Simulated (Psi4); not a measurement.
C6H4Cl, charge +1, singlet, geometry from GFN2-xTB (a state made from the parent by changing its charge); HF/STO-3G run with Psi4.

Psi4 was given this input:
```
memory 2 GB

molecule {
1 1
  Cl    2.21538854   -0.59179109   -0.07399577
  C     0.57568193   -0.22849919   -0.01985174
  C    -0.53414813   -0.96643647    0.00858587
  C    -1.84875217   -0.83707027    0.05064389
  C    -2.23708185    0.51831555    0.07405887
  C    -1.23808198    1.47570333    0.05090725
  C     0.08872126    1.12867509    0.00665267
  H    -2.57663542   -1.63314657    0.06669040
  H    -3.29046697    0.75255226    0.10884933
  H    -1.50747463    2.52443241    0.06805584
  H     0.87493754    1.87248232   -0.01164834
}

set basis sto-3g
set damping_percentage 50

energy('scf')
print_variables()
```

Write the output that Psi4 gives for this input, abridged.


```
   => Loading Basis Set <=

    Name: STO-3G
    Role: ORBITAL
    Keyword: BASIS

         ---------------------------------------------------------
                                   SCF
               by Justin Turney, Rob Parrish, Andy Simmonett
                          and Daniel G. A. Smith
                              RHF Reference
         ---------------------------------------------------------

  ==> Geometry <==

    Molecular point group: c1
    Full point group: C1

    Geometry (in Angstrom), charge = 1, multiplicity = 1:

       Center              X                  Y                   Z               Mass
    ------------   -----------------  -----------------  -----------------  -----------------
         CL           2.137954729122    -0.555195075299    -0.071276645494    34.968852682000
         C            0.498248119122    -0.191903175299    -0.017132615494    12.000000000000
         C           -0.611581940878    -0.929840455299     0.011304994506    12.000000000000
         C           -1.926185980878    -0.800474255299     0.053363014506    12.000000000000
         C           -2.314515660878     0.554911564701     0.076777994506    12.000000000000
         C           -1.315515790878     1.512299344701     0.053626374506    12.000000000000
         C            0.011287449122     1.165271104701     0.009371794506    12.000000000000
         H           -2.654069230878    -1.596550555299     0.069409524506     1.007825032230
         H           -3.367900780878     0.789148274701     0.111568454506     1.007825032230
         H           -1.584908440878     2.561028424701     0.070774964506     1.007825032230
         H            0.797503729122     1.909078334701    -0.008929215494     1.007825032230

  Running in c1 symmetry.

  Rotational constants: A =      0.22015  B =      0.05069  C =      0.04120 [cm^-1]
  Rotational constants: A =   6599.79262  B =   1519.69741  C =   1235.26080 [MHz]
  Nuclear repulsion =  305.945052167152539

  Charge       = 1
  Multiplicity = 1
  Electrons    = 56
  Nalpha       = 28
  Nbeta        = 28

  ==> Algorithm <==

  SCF Algorithm Type is DF.
  DIIS enabled.
  MOM disabled.
  Fractional occupation disabled.
  Guess Type is SAD.
  Energy threshold   = 1.00e-06
  Density threshold  = 1.00e-06
  Integral threshold = 1.00e-12

  ==> Primary Basis <==

  Basis Set: STO-3G
    Blend: STO-3G
    Number of shells: 27
    Number of basis functions: 43
    Number of Cartesian functions: 43
    Spherical Harmonics?: true
    Max angular momentum: 1

   => Loading Basis Set <=

    Name: (STO-3G AUX)
    Role: JKFIT
    Keyword: DF_BASIS_SCF

  ==> Integral Setup <==

  SCF_SUBTYPE=INCORE selected. In-core MEM_DF algorithm will be used.
  Using in-core AOs.

  ==> MemDFJK: Density-Fitted J/K Matrices <==

    J tasked:                   Yes
    K tasked:                   Yes
    wK tasked:                   No
    Algorithm:                 Core
    Schwarz Cutoff:           1E-12
    Mask sparsity (%):       3.7858
    Fitting Condition:        1E-10

   => Auxiliary Basis Set <=

  Basis Set: (STO-3G AUX)
    Blend: DEF2-UNIVERSAL-JKFIT
    Number of shells: 212
    Number of basis functions: 650
    Number of Cartesian functions: 769
    Spherical Harmonics?: true
    Max angular momentum: 4

  Minimum eigenvalue in the overlap matrix is 1.6534830790E-01.
  Reciprocal condition number of the overlap matrix is 6.4076451578E-02.
    Using symmetric orthogonalization.

  ==> Pre-Iterations <==

  SCF Guess: Superposition of Atomic Densities via on-the-fly atomic UHF (no occupation information).

   -------------------------
    Irrep   Nso     Nmo
   -------------------------
     A         43      43
   -------------------------
    Total      43      43
   -------------------------

  ==> Iterations <==

                           Total Energy        Delta E     RMS |[F,P]|

   @DF-RHF iter SAD:  -677.47903028750363   -6.77479e+02   0.00000e+00
   @DF-RHF iter   1:  -680.82828594529792   -3.34926e+00   8.93160e-03 DIIS/ADIIS
   @DF-RHF iter   2:  -680.93121041605582   -1.02924e-01   4.26732e-03 DIIS/ADIIS/DAMP=50%
   @DF-RHF iter   3:  -681.06172350952261   -1.30513e-01   1.23111e-03 DIIS/ADIIS/DAMP=50%
   @DF-RHF iter   4:  -680.97994909558633    8.17744e-02   1.51173e-03 DIIS/ADIIS/DAMP=50%
   @DF-RHF iter   5:  -680.99168536711875   -1.17363e-02   6.42317e-04 DIIS/ADIIS/DAMP=50%
   @DF-RHF iter   6:  -680.97252943370290    1.91559e-02   2.34101e-04 DIIS/ADIIS/DAMP=50%
   @DF-RHF iter   7:  -680.96452431572175    8.00512e-03   2.27415e-04 DIIS/ADIIS/DAMP=50%
   @DF-RHF iter   8:  -680.95947110582631    5.05321e-03   1.79752e-04 DIIS/ADIIS/DAMP=50%
   @DF-RHF iter   9:  -680.95897381263990    4.97293e-04   1.31476e-04 DIIS/ADIIS/DAMP=50%
   @DF-RHF iter  10:  -680.95873688234281    2.36930e-04   9.94582e-05 DIIS/DAMP=50%
   @DF-RHF iter  11:  -680.95808313338944    6.53749e-04   7.51762e-05 DIIS/DAMP=50%
   @DF-RHF iter  12:  -680.95793851941494    1.44614e-04   4.39884e-05 DIIS/DAMP=50%
   @DF-RHF iter  13:  -680.95755066840763    3.87851e-04   2.61136e-05 DIIS/DAMP=50%
   @DF-RHF iter  14:  -680.95740303786317    1.47631e-04   2.03239e-05 DIIS/DAMP=50%
   @DF-RHF iter  15:  -680.95730907670395    9.39612e-05   2.11246e-05 DIIS/DAMP=50%
   @DF-RHF iter  16:  -680.95731190565652   -2.82895e-06   2.13932e-05 DIIS/DAMP=50%
   @DF-RHF iter  17:  -680.95728215263716    2.97530e-05   1.82592e-05 DIIS/DAMP=50%
   @DF-RHF iter  18:  -680.95727942349845    2.72914e-06   1.72268e-05 DIIS/DAMP=50%
   @DF-RHF iter  19:  -680.95712611480894    1.53309e-04   1.43485e-05 DIIS/DAMP=50%
   @DF-RHF iter  20:  -680.95710337191963    2.27429e-05   1.79597e-05 DIIS/DAMP=50%
   @DF-RHF iter  21:  -680.95736841420398   -2.65042e-04   2.33770e-05 DIIS/DAMP=50%
   @DF-RHF iter  22:  -680.95755464893523   -1.86235e-04   1.55668e-05 DIIS/DAMP=50%
   @DF-RHF iter  23:  -680.95722766993345    3.26979e-04   8.57761e-06 DIIS/DAMP=50%
[...]
   @DF-RHF iter  48:  -680.95716815387857    3.46594e-05   1.29879e-05 DIIS/DAMP=50%
   @DF-RHF iter  49:  -680.95718230098350   -1.41471e-05   1.13541e-05 DIIS/DAMP=50%
   @DF-RHF iter  50:  -680.95715685105222    2.54499e-05   1.05727e-05 DIIS/DAMP=50%
   @DF-RHF iter  51:  -680.95687215641328    2.84695e-04   1.64653e-05 DIIS/DAMP=50%
   @DF-RHF iter  52:  -680.95723206208925   -3.59906e-04   9.08558e-06 DIIS/DAMP=50%
   @DF-RHF iter  53:  -680.95694814240699    2.83920e-04   1.07556e-05 DIIS/DAMP=50%
   @DF-RHF iter  54:  -680.95694012288027    8.01953e-06   5.69633e-06 DIIS/DAMP=50%
   @DF-RHF iter  55:  -680.95722044571437   -2.80323e-04   2.32001e-05 DIIS/DAMP=50%
   @DF-RHF iter  56:  -680.95716767261274    5.27731e-05   1.85192e-05 DIIS/DAMP=50%
   @DF-RHF iter  57:  -680.95710011346614    6.75591e-05   2.06268e-05 DIIS/DAMP=50%
   @DF-RHF iter  58:  -680.95739450689757   -2.94393e-04   3.22553e-05 DIIS/DAMP=50%
   @DF-RHF iter  59:  -680.95729063324359    1.03874e-04   1.49296e-05 DIIS/DAMP=50%
   @DF-RHF iter  60:  -680.95720703891118    8.35943e-05   6.68783e-06 DIIS/DAMP=50%
   @DF-RHF iter  61:  -680.95718401594240    2.30230e-05   6.98755e-06 DIIS/DAMP=50%
   @DF-RHF iter  62:  -680.95729356104584   -1.09545e-04   1.06541e-05 DIIS/DAMP=50%
   @DF-RHF iter  63:  -680.95729353784725    2.31986e-08   6.40702e-06 DIIS/DAMP=50%
   @DF-RHF iter  64:  -680.95720647609551    8.70618e-05   8.67458e-06 DIIS/DAMP=50%
   @DF-RHF iter  65:  -680.95720812303466   -1.64694e-06   1.14981e-05 DIIS/DAMP=50%
   @DF-RHF iter  66:  -680.95716239215801    4.57309e-05   1.78723e-05 DIIS/DAMP=50%
   @DF-RHF iter  67:  -680.95716319321127   -8.01053e-07   1.41036e-05 DIIS/DAMP=50%
   @DF-RHF iter  68:  -680.95711979445832    4.33988e-05   9.80216e-06 DIIS/DAMP=50%
   @DF-RHF iter  69:  -680.95722227352348   -1.02479e-04   6.36237e-06 DIIS/DAMP=50%
   @DF-RHF iter  70:  -680.95716985039564    5.24231e-05   6.30397e-06 DIIS/DAMP=50%
   @DF-RHF iter  71:  -680.95713425989106    3.55905e-05   1.33718e-05 DIIS/DAMP=50%
   @DF-RHF iter  72:  -680.95714039685731   -6.13697e-06   8.10467e-06 DIIS/DAMP=50%
   @DF-RHF iter  73:  -680.95706596415880    7.44327e-05   9.06695e-06 DIIS/DAMP=50%
   @DF-RHF iter  74:  -680.95708293557118   -1.69714e-05   8.10308e-06 DIIS/DAMP=50%
   @DF-RHF iter  75:  -680.95715468262779   -7.17471e-05   2.53819e-05 DIIS/DAMP=50%
   @DF-RHF iter  76:  -680.95715762291036   -2.94028e-06   2.97611e-05 DIIS/DAMP=50%
   @DF-RHF iter  77:  -680.95714639928485    1.12236e-05   2.99100e-05 DIIS/DAMP=50%
   @DF-RHF iter  78:  -680.95706281276614    8.35865e-05   3.12517e-05 DIIS/DAMP=50%
   @DF-RHF iter  79:  -680.95717105370409   -1.08241e-04   3.03298e-05 DIIS/DAMP=50%
   @DF-RHF iter  80:  -680.95717320360336   -2.14990e-06   2.66004e-05 DIIS/DAMP=50%
   @DF-RHF iter  81:  -680.95715792086787    1.52827e-05   2.45303e-05 DIIS/DAMP=50%
   @DF-RHF iter  82:  -680.95721983900216   -6.19181e-05   2.59971e-05 DIIS/DAMP=50%
   @DF-RHF iter  83:  -680.95716534301471    5.44960e-05   1.77721e-05 DIIS/DAMP=50%
   @DF-RHF iter  84:  -680.95718163743265   -1.62944e-05   2.42172e-05 DIIS/DAMP=50%
   @DF-RHF iter  85:  -680.95717946821310    2.16922e-06   2.49529e-05 DIIS/DAMP=50%
   @DF-RHF iter  86:  -680.95715723986416    2.22283e-05   2.83098e-05 DIIS/DAMP=50%
   @DF-RHF iter  87:  -680.95716548872633   -8.24886e-06   3.16634e-05 DIIS/DAMP=50%
   @DF-RHF iter  88:  -680.95717469665715   -9.20793e-06   3.31315e-05 DIIS/DAMP=50%
   @DF-RHF iter  89:  -680.95707329717777    1.01399e-04   3.58227e-05 DIIS/DAMP=50%
   @DF-RHF iter  90:  -680.95714496476546   -7.16676e-05   3.33144e-05 DIIS/DAMP=50%
   @DF-RHF iter  91:  -680.95739273796710   -2.47773e-04   3.09523e-05 DIIS/DAMP=50%
   @DF-RHF iter  92:  -680.95727827175676    1.14466e-04   2.63300e-05 DIIS/DAMP=50%
   @DF-RHF iter  93:  -680.95730769390684   -2.94222e-05   1.96172e-05 DIIS/DAMP=50%
   @DF-RHF iter  94:  -680.95725167415856    5.60197e-05   2.63665e-05 DIIS/DAMP=50%
   @DF-RHF iter  95:  -680.95727227226644   -2.05981e-05   3.31088e-05 DIIS/DAMP=50%
   @DF-RHF iter  96:  -680.95721887768502    5.33946e-05   2.98005e-05 DIIS/DAMP=50%
   @DF-RHF iter  97:  -680.95718998000370    2.88977e-05   2.74050e-05 DIIS/DAMP=50%
   @DF-RHF iter  98:  -680.95728335045703   -9.33705e-05   3.00794e-05 DIIS/DAMP=50%
   @DF-RHF iter  99:  -680.95723288512863    5.04653e-05   3.48926e-05 DIIS/DAMP=50%
   @DF-RHF iter 100:  -680.95728792294426   -5.50378e-05   2.81280e-05 DIIS/DAMP=50%

PsiException: Could not converge SCF iterations in 100 iterations.

  Failed to converge.

Traceback (most recent call last):
  File "psi4", line 375, in <module>
  File "<string>", line 32, in <module>
  File "site-packages/psi4/driver/driver.py", line 533, in energy
  File "site-packages/psi4/driver/procrouting/proc.py", line 2760, in run_scf
  File "site-packages/psi4/driver/procrouting/proc.py", line 2047, in scf_helper
  File "site-packages/psi4/driver/procrouting/scf_proc/scf_iterator.py", line 93, in scf_compute_energy
  File "site-packages/psi4/driver/procrouting/scf_proc/scf_iterator.py", line 86, in scf_compute_energy
  File "site-packages/psi4/driver/procrouting/scf_proc/scf_iterator.py", line 609, in scf_iterate

psi4.driver.p4util.exceptions.SCFConvergenceError: Could not converge SCF iterations in 100 iterations.

Printing out the relevant lines from the Psithon --> Python processed input file:
      H     0.87493754    1.87248232   -0.01164834
    """)
    core.IO.set_default_namespace("")
    core.set_global_option("BASIS", "sto-3g")
    core.set_global_option("DAMPING_PERCENTAGE", 50)
--> energy('scf')
    print_variables()

!-------------------------------------------------------!
!                                                       !
!  Could not converge SCF iterations in 100 iterations. !
!                                                       !
!-------------------------------------------------------!
```

The run did not converge; its last values are not results.
